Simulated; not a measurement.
Values are calculated unless marked as measured or tabulated.
Cm2+, configuration [Xe] 4f14 5d10 5f8 6s1.5 6p6 7s0.5 (fractional occupations, a model configuration).

Code: a radial shooting solver on a logarithmic mesh with Libxc functionals. Model: scalar-relativistic Kohn-Sham, Wu-Cohen GGA, spin-unpolarised, spherical densities, point nucleus.

Energy parts (Ry):
part                        energy
total                  -62444.6345
kinetic                 75018.1777
electron-nucleus      -159428.8963
Hartree                 22982.0382
exchange-correlation    -1015.9542

Orbitals (lengths in bohr, moments of r in powers of bohr; <r^-3> diverges for s and p1/2):
| orbital | occ. | eigenvalue (Ry) | <r^2> | <r^-3> |
|---|---|---|---|---|
| 1s | 2 | -9480.469 | 0.0002308 | - |
| 2s | 2 | -1802.904 | 0.003431 | - |
| 2p | 6 | -1472.706 | 0.003149 | 57120 |
| 3s | 2 | -462.2247 | 0.02200 | - |
| 3p | 6 | -371.5832 | 0.02405 | 14090 |
| 3d | 10 | -298.5161 | 0.02010 | 1502 |
| 4s | 2 | -121.5238 | 0.1006 | - |
| 4p | 6 | -91.99728 | 0.1190 | 3790 |
| 4d | 10 | -64.21405 | 0.1291 | 371.3 |
| 4f | 14 | -35.41058 | 0.1250 | 84.51 |
| 5s | 2 | -28.36146 | 0.4197 | - |
| 5p | 6 | -19.04316 | 0.5386 | 942.1 |
| 5d | 10 | -9.76423 | 0.7381 | 76.40 |
| 5f | 8 | -1.42393 | 1.901 | 8.266 |
| 6s | 1.5 | -5.07804 | 2.035 | - |
| 6p | 6 | -2.88992 | 3.181 | 146.4 |
| 6d | 0 | -1.05850 | 7.875 | 5.684 |
| 7s | 0.5 | -1.15675 | 12.33 | - |
| 7p | 0 | -0.76209 | 21.21 | 19.30 |

The highest occupied level is 7s at -15.738 eV. The density falls to 0.001 e/bohr^3 at r = 3.97 bohr.

Timing: the calculation behind this took 0.28 s (wall time) on one thread (processor not recorded).
